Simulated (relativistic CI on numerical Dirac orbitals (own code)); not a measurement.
## Slater and spin-orbit integrals, Cn¹⁹⁺

These numbers are calculated, not measured: Dirac-Coulomb-Breit CI, orbitals from a KLI potential per configuration, QED by a radiative potential, unscaled Slater integrals (own radial code, finite nucleus).

Slater integrals F^k, G^k are unscaled and averaged over j, outside the closed core [Xe] 4f14 5d10 6p6; ζ comes from projecting the Hamiltonian with its Breit term on Σ l·s of the shell.

- 5f7 6s2: F^2(5f,5f) = 159290, F^4(5f,5f) = 107850, F^6(5f,5f) = 80914, ζ(5f) = 17076 cm⁻¹; <r>(5f) = 0.6411, <r^2>(5f) = 0.4691 (bohr units).
- 5f9: F^2(5f,5f) = 157980, F^4(5f,5f) = 106890, F^6(5f,5f) = 80156, ζ(5f) = 16685 cm⁻¹; <r>(5f) = 0.6465, <r^2>(5f) = 0.4773 (bohr units).
- 5f8 6s: F^2(5f,5f) = 158640, F^4(5f,5f) = 107370, F^6(5f,5f) = 80536, ζ(5f) = 16880, G^3(5f,6s) = 62028 cm⁻¹; <r>(5f) = 0.6438, <r^2>(5f) = 0.4732, <r>(6s) = 0.8492, <r^2>(6s) = 0.7996 (bohr units).

Averages of the first 6 configurations, taken without configuration mixing, which lowers the lowest level and can move excited configurations by several eV; other configurations of the list can lie among them:

```tsv
Configuration	Parity	States	Average energy above the lowest level (eV)
5f7 6s2	odd	3432	28.5
5f9	odd	2002	114.8
5f8 6s	even	6006	70.4
5f6 6s2 7s	even	6006	226.9
5f5 6s2 7s2	odd	2002	435.1
5f7 7s2	odd	3432	509.4
```

Run time: the calculation behind this took 1.1 s (wall time) on one thread (processor not recorded).
